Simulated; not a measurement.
Wavefunction ladder for CH6AlBClGa, SMILES `[CH3][Al]([GaH2])[BH]Cl`

```xyz
11

C     0.4749    1.3013    1.3903
Al   -0.0981   -0.0148    0.0477
Ga    0.1863    0.3478   -2.4332
B    -0.9388   -1.8616    0.6940
Cl    0.1744   -3.2006    0.9519
H     0.9960    2.1640    0.9717
H     1.1338    0.8269    2.1251
H    -0.3956    1.6696    1.9445
H     1.4768   -0.1017   -3.2309
H    -0.9235    1.0226   -3.3382
H    -2.0862   -2.1535    0.8770
```

The species carries charge 0 and has multiplicity 1. Correlated methods include outer-core shells of Ga, which these sets cover unevenly. Scalar relativity is left out up to krypton. The geometry is a stationary point of PBE0-D4/def2-TZVP. It is one conformer, not always the lowest. Frozen core, restricted reference, the Gaussian-basis code of the program.

```tsv
basis	HF (Eh)	MP2 corr.
def2-SVP	-2690.19515	-0.63037
def2-TZVPP	-2690.75632	-0.76569
def2-QZVPP	-2690.81939	-1.05557
```

Q: Estimate the CCSD correlation energy and the (T) correction in each basis where they were run (hartree).

A: 
```csv
basis,CCSD corr.,(T)
def2-SVP,-0.68370,-0.02063
def2-TZVPP,-0.82310,-0.03383
```

Wall times of runs on this molecule (11 atoms): PBE0-D4/def2-SVP single point, 1.9 s; PBE0-D4/def2-QZVPP single point, 16 s; MP2/def2-QZVPP single point, 35 s; PBE0-D4/def2-TZVP relaxation, 4.6 min. They ran on 4 threads of Arm Neoverse V1. The hosts were shared, so the times are rough. The program was a development build.
